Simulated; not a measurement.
## Cost against result

The pair of F⁻ (SMILES [F-], atom 1) and C$_{3}$H$_{3}$N (SMILES C=CC#N, atoms 2–8), both closed shells, in one local arrangement (a lower one may exist), relaxed at PBE0-D4/def2-TZVPD:

```
atom    x (Å)    y (Å)    z (Å)
  F1  -0.2088   0.2620  -1.9776
  C2  -0.3451   0.6600  -0.5199
  C3   0.5175  -0.0086   0.4029
  C4   0.1710  -1.2144   0.9986
  N5  -0.1201  -2.2146   1.5325
  H6  -1.4056   0.4652  -0.3457
  H7  -0.1567   1.7345  -0.5964
  H8   1.5477   0.3156   0.5057
```

Interaction energies are counterpoise-corrected; the time is that of the whole pair.

Program: an electronic-structure code. Basis: as named in each row. Cores are frozen in the correlated methods. B3LYP uses VWN-RPA correlation. Extrapolation: Hartree–Fock as exp(−7.88 √X), correlation as X^−2.97.

Times are rough, for one single point on 4 threads of a shared host (Arm Neoverse V1).

The estimate by CCSD(T) at an estimated basis limit (MP2 extrapolated from triple and quadruple zeta, plus CCSD(T) − MP2 in triple zeta) is -1.667 eV.

| method | basis | time (s) | interaction energy (eV) | method less estimate |
| --- | --- | --- | --- | --- |
| HF | STO-3G | under 1 | -4.378 | -2.712 |
| PBE-D4 | STO-3G | under 1 | -4.261 | -2.595 |
| SPW92 | def2-SVP | under 1 | -2.892 | -1.225 |
| B3LYP-D4 | 6-31G | under 1 | -2.037 | -0.371 |
| PBE-D4 | def2-SVP | under 1 | -2.389 | -0.722 |
| PBE0-D4 | def2-SVP | under 1 | -2.564 | -0.898 |
| PBE-D4 | def2-TZVPPD | 2 | -1.842 | -0.176 |
| revPBE-D4 | def2-TZVPPD | 2 | -1.726 | -0.060 |
| BLYP-D4 | def2-TZVPPD | 2 | -1.565 | 0.101 |
| PBE0-D4 | def2-TZVPPD | 2 | -2.065 | -0.399 |
| B3LYP-D4 | def2-TZVPPD | 2 | -1.800 | -0.133 |
| wB97M-V | def2-SVP | 2 | -2.464 | -0.797 |
| HSE06-D4 | def2-TZVPPD | 2 | -2.066 | -0.400 |
| CCSD(T) | def2-SVP | 2 | -1.664 | 0.002 |
| r2SCAN-D4 | def2-TZVPPD | 3 | -1.999 | -0.333 |
| B2PLYP | def2-TZVPPD | 5 | -1.652 | 0.014 |
| wB97X-V | def2-TZVPPD | 6 | -1.982 | -0.316 |
| B97M-V | def2-TZVPPD | 7 | -1.912 | -0.245 |
| wB97M-V | def2-TZVPPD | 7 | -1.946 | -0.280 |
| MP2 | def2-QZVPPD | 17 | -1.609 | 0.058 |
| CCSD(T) | def2-TZVPPD | 120 | -1.526 | 0.141 |

No T1 diagnostic of these runs exceeds 0.023. The restricted Hartree–Fock reference is unstable towards an unrestricted one at one or more of these structures.
